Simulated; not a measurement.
Bh3+, 104 electrons, occupied as [Rn] 5f14 6d3.5 7p0.5 (fractional occupations, a model configuration). All-electron calculation, scalar-relativistic Kohn-Sham, PBE, spin-polarised, spherical densities, finite nucleus; open shells are filled with parallel spins first (spin-orbit coupling, left out, can overturn this in heavy ions); Fermi nuclear charge, rms radius 5.97 fm (estimated from 0.836 A^(1/3) + 0.57 fm). Program: a radial shooting solver on a logarithmic mesh with Libxc functionals.

Normalised radial functions P(r) = r R(r), r in bohr:

| r | 5f up |
|---|---|
| 0.001656 | 0.0000 |
| 0.002281 | 0.0000 |
| 0.003116 | 0.0000 |
| 0.004291 | 0.0000 |
| 0.005862 | 0.0001 |
| 0.008073 | 0.0002 |
| 0.01103 | 0.0006 |
| 0.01519 | 0.0018 |
| 0.02075 | 0.0052 |
| 0.02858 | 0.0147 |
| 0.03904 | 0.0383 |
| 0.05376 | 0.0943 |
| 0.07345 | 0.2034 |
| 0.1011 | 0.3852 |
| 0.1382 | 0.5873 |
| 0.1903 | 0.6680 |
| 0.26 | 0.4204 |
| 0.358 | -0.2125 |
| 0.493 | -0.9129 |
| 0.6735 | -1.2112 |
| 0.9276 | -1.0136 |
| 1.267 | -0.6078 |
| 1.745 | -0.2591 |
| 2.384 | -0.0777 |
| 3.283 | -0.0136 |
| 4.485 | -0.0013 |
| 6.177 | 0.0000 |
| 8.438 | 0.0000 |

5f up: eigenvalue -67.169 eV, 1 radial node at r = 0.326 bohr, <r> = 0.830 bohr, 90 % of the charge inside 1.28 bohr.

The run behind this needed 0.4 s of wall time on one thread (processor not recorded).
